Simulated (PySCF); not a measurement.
## Shieldings and the share of exact exchange

Molecule: SMILES CC[S][AlH][CH3], C3H9AlS.

Atoms are numbered as in `[CH3:1][CH2:2][S:3][AlH:4][CH3:5]`. Each H is labelled by its parent atom.

GIAO shieldings (ppm, equivalent atoms averaged) in PySCF on the PBE0-D3(BJ)/def2-SVP geometry, basis pcSseg-1, gas phase, non-relativistic:

```tsv
functional	exact exchange (%)	σ(C2)	σ(S3)	σ(Al4)
BLYP	0	143.1	432.0	259.9
BP86	0	148.7	455.9	264.8
PBE	0	149.0	454.6	264.3
B3LYP	20	149.4	475.6	274.6
PBE0	25	156.2	508.0	283.9
BHandHLYP	50	157.2	530.7	297.1
HF	100	168.4	613.7	338.9
```

Problem. Fit each shielding as a line in the percentage of exact exchange.

Solution. σ(C2) = 147.2 + 0.21 x (rms 2.4 ppm); σ(S3) = 449.5 + 1.66 x (rms 10.1 ppm); σ(Al4) = 262.4 + 0.75 x (rms 2.4 ppm). The functionals also differ in their semilocal parts, which the line can't hold; Hartree–Fock has no correlation at all.

Problem. What does the line predict for mPW1PW91 (25 %), and what does the run give?

Solution. σ(C2): 152.4 predicted, 155.3 computed; σ(S3): 491.0 predicted, 507.6 computed; σ(Al4): 281.1 predicted, 284.8 computed ppm.

Timing: 8 timed runs behind this (inputs of 14 atoms) took 8.4 to 19 s of wall time each (median 18 s), on one thread of Arm Neoverse N1 or Arm Neoverse V1. Of these: HF/pcSseg-1 NMR shielding, 8.4 s; PBE/pcSseg-1 NMR shielding, 19 s. Each time covers all that its run computed. The hosts were shared with other jobs.
